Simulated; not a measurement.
Species: CCrO (charge 0, septet). The spin state was set by rule; other spins were not relaxed. SMILES: [O+]#[C-]->[Cr]
Geometry: optimised at B3LYP-D3(BJ)/def2-TZVP.

Wanted: vertical electron affinity (to the sextet state of charge -1; a negative value means that the extra electron is unbound and the number depends on the basis; each state is the SCF solution reached for its spin; the UHF <S^2> is 9.55 for the sextet (pure: 8.75); for the sextet T1 is 0.071), in eV. Correlated levels leave the core frozen unless marked. Open shells are spin-unrestricted. Spin-orbit coupling is left out. The frozen core is the preceding noble-gas configuration, with the filled d and f shells of earlier blocks. Non-relativistic. Anions need diffuse functions: def2-D sets add few. 

```csv
level,program,vertical electron affinity (eV)
PBE0/def2-TZVPD,unnamed code,0.17
CAM-B3LYP/def2-TZVPD,unnamed code,0.37
wB97M-V/def2-TZVPD,unnamed code,0.32
wB97X/def2-TZVPD,unnamed code,0.67
SCS-MP2/def2-TZVPPD,unnamed code,…
```

Task: What belongs in the gaps?

Result: 
- SCS-MP2/def2-TZVPPD, vertical electron affinity (eV): -0.21
